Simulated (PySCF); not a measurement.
A single-point calculation

Ra(NC)2 (singlet). PySCF 2.14.0, RKS CAM-B3LYP, Ra CRENBL with ECP78, N def2-SVP, C def2-SVP; non-relativistic Hamiltonian with scalar-relativistic core potentials where named; density fitting; no spin-orbit coupling. Purpose: singlet excitations, Tamm-Dancoff CAM-B3LYP.

```python
mol = gto.M(atom='''
Ra     0.92748     0.01697    -0.00000
N     -0.33524    -0.00613     2.24211
C     -0.34481    -0.00631     3.42380
N     -0.33524    -0.00613    -2.24211
C     -0.34481    -0.00631    -3.42380''',
    basis={'Ra': 'CRENBL', 'N': 'def2-SVP', 'C': 'def2-SVP'},
    ecp={'Ra': 'CRENBL'},
    charge=0, spin=0)
mf = dft.RKS(mol, xc='CAMB3LYP')
mf.grids.atom_grid = (50, 194)
mf = mf.density_fit()  # fitting sets: Ra AutoAux, N def2-universal-JKFIT, C def2-universal-JKFIT
mf.conv_tol = 1e-08; mf.max_cycle = 55
mf.kernel(dm0)  # dm0: converged density of the relaxed state
td = mf.TDA(); td.nstates = 8; td.kernel()
```

Run from Python with OMP_NUM_THREADS=2; the lines above give its settings. Where DIIS fails, smearing, a level shift and second-order steps follow.
It took 39 s on 2 threads of Arm Neoverse V2 (shared host), from an already converged density.

Where do the frontier levels lie, over both spins?

HOMO -8.66 eV, LUMO -1.84 eV. 

What are the Mulliken charges and spins?


| atom | charge (e) | spin (e) |
| --- | --- | --- |
| Ra1 | 1.242 | 0.000 |
| N2 | -0.416 | 0.000 |
| C3 | -0.205 | 0.000 |
| N4 | -0.416 | 0.000 |
| C5 | -0.205 | 0.000 |

Which singlet excitations follow (Tamm-Dancoff, 8 states)?


```tsv
state	eV	oscillator strength
1	4.76	0.0116
2	4.81	0.0077
3	5.63	0.0021
4	5.73	0.0260
5	5.80	0.0000
6	5.90	0.0220
7	6.09	0.0000
8	6.14	0.0007
```

The geometry was relaxed with PBE0 (Ra CRENBL with ECP78, N def2-SVP, C def2-SVP).
